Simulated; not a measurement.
All-electron atom: Lr7+ in [Rn] 5f10. All-electron calculation, scalar-relativistic Kohn-Sham, LDA (Slater exchange, Perdew-Wang correlation), spin-unpolarised, spherical densities, finite nucleus; Fermi nuclear charge, rms radius 5.95 fm (estimated from 0.836 A^(1/3) + 0.57 fm). Program: a radial shooting solver on a logarithmic mesh with Libxc functionals.

Radial electron density D(r) = 4 pi r^2 rho(r):

| r (bohr) | D(r) (e/bohr) |
|---|---|
| 0.0007532 | 29.52 |
| 0.001005 | 41.18 |
| 0.00134 | 56.33 |
| 0.001787 | 75.14 |
| 0.002365 | 96.35 |
| 0.003154 | 119.3 |
| 0.004207 | 139.9 |
| 0.00561 | 153.0 |
| 0.007483 | 154.4 |
| 0.009981 | 144.7 |
| 0.01331 | 134.3 |
| 0.01775 | 140.7 |
| 0.02368 | 172.1 |
| 0.03158 | 205.5 |
| 0.04212 | 202.0 |
| 0.05574 | 171.6 |
| 0.07434 | 175.8 |
| 0.09915 | 206.0 |
| 0.1322 | 173.2 |
| 0.1764 | 134.4 |
| 0.2352 | 155.3 |
| 0.3138 | 120.0 |
| 0.4185 | 63.43 |
| 0.5582 | 57.12 |
| 0.7444 | 43.49 |
| 0.985 | 25.46 |
| 1.314 | 13.36 |
| 1.752 | 4.237 |
| 2.337 | 0.5509 |
| 3.117 | 0.02142 |
| 4.157 | 0.0001712 |

D(r) has 5 maxima, at r = 0.00669, 0.0356, 0.102, 0.243, 0.532 bohr, and minima at 0.0143, 0.0633, 0.176, 0.499 bohr, inside which lie 1.80, 10.70, 30.32, 63.92 electrons.

The run behind this needed 0.13 s (wall time) on one thread (processor not recorded).
